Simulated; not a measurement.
CH7BOSi can be A, `OBC[SiH3]`, or B, `CB(O)[SiH3]`.

Calculated with an electronic-structure code (gas phase, PBE0-D4/def2-TZVP geometries, no zero-point term in ΔE). CCSD(T)/CBS adds triple-zeta CCSD(T) − MP2 to the extrapolated MP2 energy (def2 sets, frozen cores). Functionals use def2-TZVPP. B3LYP here is the variant with VWN-RPA as its local correlation; programs differ in this. One conformer a species, not always the lowest.

A:

```xyz
11

O     0.607    1.964   -0.801
B     0.536    0.622   -0.995
C    -0.685   -0.155   -0.434
Si   -0.282   -0.925    1.234
H     1.411    2.353   -1.152
H     1.438    0.061   -1.565
H    -0.961   -0.988   -1.088
H    -1.555    0.494   -0.289
H    -1.437   -1.719    1.733
H     0.892   -1.832    1.122
H     0.036    0.127    2.235
```

B:

```xyz
11

C    -1.135   -0.883    0.819
B    -0.405   -0.139   -0.346
O    -0.999   -0.144   -1.568
Si    1.380    0.818   -0.069
H    -0.491   -1.664    1.240
H    -1.338   -0.195    1.648
H    -2.077   -1.339    0.505
H    -0.506    0.328   -2.244
H     1.861    1.454   -1.334
H     2.439   -0.127    0.389
H     1.271    1.891    0.960
```

**Question.** Which is lower in electronic energy at CCSD(T)/CBS, and by how much? (An estimate is asked.)

**Answer.** Computed: A, by 7.4 kcal/mol.

**Question.** Give E(B) − E(A) in kcal/mol with HF/def2-TZVPP, r2SCAN-D4, ωB97M-V, B3LYP, CCSD/def2-TZVPP, BLYP-D4, PBE0-D4. (An estimate is asked.)

**Answer.** The calculation gave: HF/def2-TZVPP 9.0, r2SCAN-D4 6.4, ωB97M-V 7.9, B3LYP 6.4, CCSD/def2-TZVPP 7.5, BLYP-D4 5.7, PBE0-D4 5.8. None reverses the order clearly.

**Question.** Does the order hold for the free energy at 298.15 K (harmonic terms from PBE0-D4)? (Estimate.)

**Answer.** The calculation gave: Yes: G(B) − G(A) = +6.9 kcal/mol, for one conformer each. Modes under 60 cm⁻¹, often nearly free rotors, make the harmonic entropy too high.

Largest T1 diagnostic: 0.013.

Leaving LDA and LC-ωPBE aside and taking each functional with its dispersion term where it has one, the values, not all of them listed here, spread over 3.3 kcal/mol, from PBE-D4 to ωB97M-V. From BLYP to BHLYP (50 % exact exchange), in def2-TZVPP and without D4, E(B) − E(A) moves by +2.3 kcal/mol.

Wall times of runs on species here (11 atoms): BLYP-D4/def2-TZVPP single point (2 runs), 2.9 to 3.1 s each; PBE0-D4/def2-TZVPP single point (2 runs), 3.8 to 3.9 s each; r2SCAN-D4/def2-TZVPP single point (2 runs), 6 s each; B97M-V/def2-TZVPP single point (2 runs), 11 s each; PBE0-D4/def2-TZVP relaxation (2 runs), 63 s to 2.3 min each; CCSD(T)/def2-TZVPP single point (2 runs), 3.9 to 4.9 min each. They ran on 2 threads of Intel Xeon Platinum 8259CL. The hosts were shared, and the program was a development build.
